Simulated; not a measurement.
Reaction (ligand exchange at a P–N bond): `F/C=N/P` + `[PH2][GaH2]` → `P[PH][GaH2]` + `N=CF`

Calculated with an electronic-structure code (gas phase, PBE0-D4/def2-TZVP geometries, no zero-point term in ΔE). CCSD(T)/CBS is the MP2 limit (def2-TZVPP, def2-QZVPP) plus CCSD(T) − MP2 in def2-TZVPP, frozen cores. This one scheme is used for every species. Functionals use def2-TZVPP. For Ga outer-core shells are correlated without core-valence functions, which leaves a few kJ/mol of doubt a bond. Scalar relativity is left out up to krypton. Each species was taken in one conformer, which may not be the lowest.

```
             level  ΔE (kJ/mol)
         revPBE-D4        -40.1
            revPBE        -33.0
    MP2/def2-QZVPP        -36.4
SCS-MP2/def2-QZVPP        -26.5
```

(1) What does CCSD(T)/CBS give? (An estimate is asked.)

Largest T1 diagnostic among the species: 0.014.

Results:

(1) The program gave: -35.5 kJ/mol. The listed levels differ from it by -4.6, 2.5, -0.9, 9.0 kJ/mol.

At CCSD(T), def2-SVP lies +11.9 kJ/mol from the extrapolated value and def2-TZVPP +6.1 kJ/mol. In def2-TZVPP, CCSD(T) changes the Hartree–Fock value by −32.0 kJ/mol (the triples alone add −5.4 kJ/mol) and MP2 changes it by −35.8 kJ/mol. From BLYP to BHLYP (50 % exact exchange), in def2-TZVPP and without D4, ΔE moves by +3.1 kJ/mol.

CCSD(T)/CBS has its own doubt, a few kJ/mol and more with outer-core shells, so smaller differences from it don't rank the levels.

Wall times of runs on species here (5 to 8 atoms): revPBE-D4/def2-TZVPP single point (4 runs), 0.65 to 2.2 s each; PBE0-D4/def2-TZVPP single point (4 runs), 0.75 to 3.4 s each; PBE0-D4/def2-TZVP relaxation (4 runs), 7 to 72 s each; CCSD(T)/def2-QZVPP single point, 5.7 min. They ran on 2 threads of various Arm Neoverse and Intel Xeon processors. The hosts were shared, and the program was a development build.
